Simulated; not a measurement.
Values are calculated unless marked as measured or tabulated.
Problem. The mean radii <r> (bohr) of the occupied orbitals of an atom or ion are listed with their occupations. Code: a radial shooting solver on a logarithmic mesh with Libxc functionals. Model: scalar-relativistic Kohn-Sham, PBE, spin-polarised, spherical densities, point nucleus.

| orbital | occ. | <r> |
|---|---|---|
| 1s down | 1 | 0.01081 |
| 1s up | 1 | 0.01081 |
| 2s up | 1 | 0.04540 |
| 2s down | 1 | 0.04540 |
| 2p up | 3 | 0.04466 |
| 2p down | 3 | 0.04466 |
| 3s up | 1 | 0.1180 |
| 3s down | 1 | 0.1180 |
| 3p up | 3 | 0.1263 |
| 3p down | 3 | 0.1263 |
| 3d up | 5 | 0.1159 |
| 3d down | 5 | 0.1159 |
| 4s up | 1 | 0.2524 |
| 4s down | 1 | 0.2524 |
| 4p up | 3 | 0.2796 |
| 4p down | 3 | 0.2796 |
| 4d up | 5 | 0.2887 |
| 4d down | 5 | 0.2887 |
| 4f up | 7 | 0.2762 |
| 4f down | 7 | 0.2762 |
| 5s up | 1 | 0.5046 |
| 5s down | 1 | 0.5047 |
| 5p up | 3 | 0.5794 |
| 5p down | 3 | 0.5795 |
| 5d up | 5 | 0.6617 |
| 5d down | 5 | 0.6615 |
| 6s up | 1 | 1.081 |
| 6s down | 1 | 1.074 |
| 6p up | 3 | 1.374 |
| 6p down | 3 | 1.359 |
| 5f up | 7 | 0.8661 |
| 5f down | 7 | 0.8581 |
| 6d up | 4 | 2.085 |

Name the element and its charge. Open shells, if any, are filled with parallel spins first.

Solution. Z = 106, seaborgium, charge +2: Sg2+ in [Rn] 5f14 6d4. The 1s radius gives Z: for a bare nucleus <r> = (2 gamma + 1)/(2Z) with gamma = sqrt(1 - (Z/c)^2), 0.0107 bohr for Z = 106, and screening makes it slightly larger (0.01081 here). The occupations add up to 104, and the charge is Z minus that.

The run behind this took 0.38 s on one thread (processor not recorded).
